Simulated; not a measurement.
Reactions of `[CH3][W](=[NH])(=[NH])[Cl]`.

Gas-phase electronic energies from the program, PBE0-D4/def2-TZVP geometries. CBS: MP2 limit from def2 TZ/QZ plus the TZ coupled-cluster correction, frozen cores. This one scheme is used for every species. DFT in def2-TZVPP. def2 core potentials past Kr. For In, W outer-core shells are correlated without core-valence functions, which leaves a few kJ/mol of doubt a bond. Each species was taken in one conformer, which may not be the lowest.

| reaction | CCSD/CBS(def2) (eV) | LDA (SPW92) (eV) | PBE0-D4 (eV) | ωB97M-V (eV) | CCSD(T)/CBS(def2) (eV) |
| --- | --- | --- | --- | --- | --- |
| `[CH3][W](=[NH])(=[NH])[Cl]` + `C[O][Al]([CH3])[F]` → `C[O][W](=[NH])(=[NH])[Cl]` + `[CH3][Al]([CH3])[F]` | 0.36 | 0.16 | 0.22 | 0.26 | 0.32 |
| `[CH3][W](=[NH])(=[NH])[Cl]` + NH₃ → `[NH]=[W](=[NH])([NH2])[Cl]` + CH₄ | -0.86 | -0.94 | -0.89 | -0.90 | -0.87 |
| `[CH3][W](=[NH])(=[NH])[Cl]` + H₂O → `[CH3][W](=[NH])(=[NH])[OH]` + HCl | 0.41 | 0.32 | 0.41 | 0.33 | 0.43 |
| `[CH3][W](=[NH])(=[NH])[Cl]` + `CB(C)O` → `[NH]=[W](=[NH])([OH])[Cl]` + `CB(C)C` | 0.44 | 0.39 | 0.38 | 0.39 | 0.44 |
| `[CH3][W](=[NH])(=[NH])[Cl]` + HCl → `[NH]=[W](=[NH])([Cl])[Cl]` + CH₄ | -1.38 | -1.41 | -1.45 | -1.42 | -1.41 |
| `[CH3][W](=[NH])(=[NH])[Cl]` + H–F → `[CH3][W](=[NH])(=[NH])[F]` + HCl | 0.11 | 0.02 | 0.09 | 0.00 | 0.15 |
| `[CH3][W](=[NH])(=[NH])[Cl]` + `[CH3][In]([CH3])[NH2]` → `[NH]=[W](=[NH])([NH2])[Cl]` + `[CH3][In]([CH3])[CH3]` | -0.34 | -0.43 | -0.43 | -0.42 | -0.35 |
| `[CH3][W](=[NH])(=[NH])[Cl]` + H₂O → `[NH]=[W](=[NH])([OH])[Cl]` + CH₄ | -1.01 | -1.13 | -1.08 | -1.12 | -1.01 |
| `[CH3][W](=[NH])(=[NH])[Cl]` + H–F → `[NH]=[W](=[NH])([F])[Cl]` + CH₄ | -1.25 | -1.37 | -1.34 | -1.40 | -1.24 |
| `[CH3][W](=[NH])(=[NH])[Cl]` + CH₃OH → `C[O][W](=[NH])(=[NH])[Cl]` + CH₄ | -1.13 | -1.24 | -1.19 | -1.21 | -1.16 |

Largest T1 diagnostic: 0.020, for `[CH3][W](=[NH])(=[NH])[OH]`.

Wall-clock times of runs on species here (2 to 13 atoms): PBE0-D4/def2-TZVPP single point (20 runs), 0.15 to 11 s each on 2 to 4 threads, plus one NVIDIA H100 GPU for one of the runs; CCSD(T)/def2-TZVPP single point (20 runs), 0.25 s to 6.6 min each on 2 to 4 threads, plus one NVIDIA H100 GPU for one of the runs. They ran on various AMD EPYC, Arm Neoverse and Intel Xeon processors (where recorded). Some hosts and some GPUs were shared, and the program was a development build.
